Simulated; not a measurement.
Reactions of `[SiH3][BH][GeH2][Cl]`.

Computed with an electronic-structure code on PBE0-D4/def2-TZVP structures; ΔE is electronic, products minus reactants. CBS: MP2 limit from def2 TZ/QZ plus the TZ coupled-cluster correction, frozen cores. This one scheme is used for every species. Elements past krypton have def2 core potentials. For Br, Ge, Te outer-core shells are correlated without core-valence functions, which leaves a few kJ/mol of doubt a bond. Scalar relativity is left out up to krypton. Each species was taken in one conformer, which may not be the lowest.

```json
{"reaction": "`[SiH3][BH][GeH2][Cl]` + H₂ → `[BH2][GeH2][Cl]` + SiH₄", "HF/CBS(def2) (kJ/mol)": "-63", "CCSD(T)/CBS(def2) (kJ/mol)": "-29"}
{"reaction": "`[SiH3][BH][GeH2][Cl]` + `C=N` → `C=NB[SiH3]` + `[Cl][GeH3]`", "HF/CBS(def2) (kJ/mol)": "-122", "CCSD(T)/CBS(def2) (kJ/mol)": "-127"}
{"reaction": "`[SiH3][BH][GeH2][Cl]` + `BC[SiH3]` → `BC([SiH3])B[SiH3]` + `[Cl][GeH3]`", "HF/CBS(def2) (kJ/mol)": "-12", "CCSD(T)/CBS(def2) (kJ/mol)": "-36"}
{"reaction": "`[SiH3][BH][GeH2][Cl]` + `CN[SiH3]` → `CN([SiH3])B[SiH3]` + `[Cl][GeH3]`", "HF/CBS(def2) (kJ/mol)": "-133", "CCSD(T)/CBS(def2) (kJ/mol)": "-145"}
{"reaction": "`[SiH3][BH][GeH2][Cl]` + `[SiH3]O[SiH2]Br` → `[SiH3]BO[SiH3]` + `[Cl][GeH2][SiH2]Br`", "HF/CBS(def2) (kJ/mol)": "-16", "CCSD(T)/CBS(def2) (kJ/mol)": "-27"}
{"reaction": "`[SiH3][BH][GeH2][Cl]` → `[BH2][GeH2][Cl]` + `[SiH2]`", "HF/CBS(def2) (kJ/mol)": "199", "CCSD(T)/CBS(def2) (kJ/mol)": "227"}
{"reaction": "`[SiH3][BH][GeH2][Cl]` + silanol → `[SiH3]BO[SiH3]` + `[Cl][GeH3]`", "HF/CBS(def2) (kJ/mol)": "-152", "CCSD(T)/CBS(def2) (kJ/mol)": "-132"}
{"reaction": "`[SiH3][BH][GeH2][Cl]` + `BSC` → `BSCB[SiH3]` + `[Cl][GeH3]`", "HF/CBS(def2) (kJ/mol)": "-3", "CCSD(T)/CBS(def2) (kJ/mol)": "0"}
{"reaction": "`[SiH3][BH][GeH2][Cl]` + H₂Te → `[SiH3][TeH]` + `[BH2][GeH2][Cl]`", "HF/CBS(def2) (kJ/mol)": "-77", "CCSD(T)/CBS(def2) (kJ/mol)": "-69"}
{"reaction": "`[SiH3][BH][GeH2][Cl]` → `[SiH3]BCl` + `[GeH2]`", "HF/CBS(def2) (kJ/mol)": "124", "CCSD(T)/CBS(def2) (kJ/mol)": "145"}
```

Largest T1 diagnostic: 0.017, for `C=NB[SiH3]`.

Wall-clock times of runs on species here (2 to 15 atoms): PBE0-D4/def2-TZVP relaxation (22 runs), 0.15 s to 8.1 min each on 2 to 4 threads, plus one NVIDIA H100 GPU for one of the runs; PBE0-D4/def2-TZVP vibrational analysis (19 runs), 0.15 s to 6.1 min each on 2 to 4 threads, plus one NVIDIA H100 GPU for one of the runs. They ran on various AMD EPYC, Arm Neoverse and Intel Xeon processors (where recorded). Some hosts and some GPUs were shared with other jobs. The program was a development build.
